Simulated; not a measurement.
Es LV, configuration [Kr] 4d9. All-electron calculation, scalar-relativistic Kohn-Sham, LB94 model potential, spin-polarised, spherical densities, finite nucleus; open shells are filled with parallel spins first (spin-orbit coupling, left out, can overturn this in heavy ions); Fermi nuclear charge, rms radius 5.85 fm (estimated from 0.836 A^(1/3) + 0.57 fm). Program: a radial shooting solver on a logarithmic mesh with Libxc functionals.

Radial electron density D(r) = 4 pi r^2 rho(r):

| r (bohr) | D(r) (e/bohr) | spin D(r) |
|---|---|---|
| 0.002031 | 71.34 | -0.000163 |
| 0.002624 | 90.18 | -0.000197 |
| 0.003362 | 109.4 | -0.000223 |
| 0.004343 | 127.9 | -0.000228 |
| 0.005566 | 141.3 | -0.000177 |
| 0.00719 | 147.0 | 0.0000381 |
| 0.009213 | 143.3 | 0.000735 |
| 0.0119 | 133.6 | 0.00314 |
| 0.01525 | 127.6 | 0.0107 |
| 0.0197 | 136.9 | 0.0349 |
| 0.02525 | 163.7 | 0.101 |
| 0.03261 | 193.0 | 0.273 |
| 0.04179 | 196.8 | 0.624 |
| 0.05398 | 172.0 | 1.21 |
| 0.06917 | 157.4 | 1.78 |
| 0.08936 | 177.0 | 1.76 |
| 0.1145 | 180.3 | 0.779 |
| 0.1479 | 124.6 | -0.00465 |
| 0.1895 | 80.17 | 1.47 |
| 0.2448 | 87.11 | 4.16 |
| 0.3138 | 73.98 | 4.16 |
| 0.4053 | 28.74 | 1.77 |
| 0.5194 | 4.612 | 0.314 |
| 0.6709 | 0.2243 | 0.0171 |
| 0.8597 | 0.003079 | 0.000260 |

D(r) has 4 maxima, at r = 0.00736, 0.0380, 0.104, 0.261 bohr, and minima at 0.0153, 0.0675, 0.200 bohr, inside which lie 1.81, 10.82, 29.10 electrons.

Time and hardware: the run behind this took 0.26 s (wall time) on one thread (processor not recorded).
